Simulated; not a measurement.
Reaction (ligand exchange at the Al–O bond): `N=C[O][AlH2]` + `C=C(F)[SiH2]O` → `C=C(F)[SiH2][O][AlH2]` + `N=CO`

Calculated with an electronic-structure code (gas phase, PBE0-D4/def2-TZVP geometries, no zero-point term in ΔE). CCSD(T)/CBS adds triple-zeta CCSD(T) − MP2 to the extrapolated MP2 energy (def2 sets, frozen cores). This one scheme is used for every species. DFT in def2-TZVPP. One conformer a species, not always the lowest. Close contacts that the SMILES don't draw, and that count in the energies: Al···F 2.08 Å in `C=C(F)[SiH2][O][AlH2]`.

```tsv
level	ΔE (kJ/mol)
PBE	-54.9
PBE0	-58.1
```

What does CCSD(T)/CBS give? (Best estimate.)

The program gave: -65.0 kJ/mol. The listed levels differ from it by 10.1, 6.9 kJ/mol.

Largest T1 diagnostic among the species: 0.015.

In def2-TZVPP, CCSD(T) changes the Hartree–Fock value by −9.3 kJ/mol (the triples alone add −1.4 kJ/mol) and MP2 changes it by −8.6 kJ/mol. The D4 term adds −5.4 kJ/mol with B3LYP and −3.0 kJ/mol with PBE0; it sums over pairs of atoms, weighted by their polarisabilities, and B3LYP, whose exchange is more repulsive, gets the larger term.

B3LYP here is the variant with VWN-RPA as its local correlation; programs differ in this.

CCSD(T)/CBS has its own doubt, a few kJ/mol and more with outer-core shells, so smaller differences from it don't rank the levels.

Wall times of runs on species here (6 to 12 atoms): PBE0-D4/def2-TZVPP single point (4 runs), 0.85 to 4.7 s each; CCSD(T)/def2-TZVPP single point (4 runs), 8 s to 6.3 min each. They ran on 2 to 4 threads of Arm Neoverse V1 or Arm Neoverse V2. The hosts were shared, so the times are rough. The program was a development build.
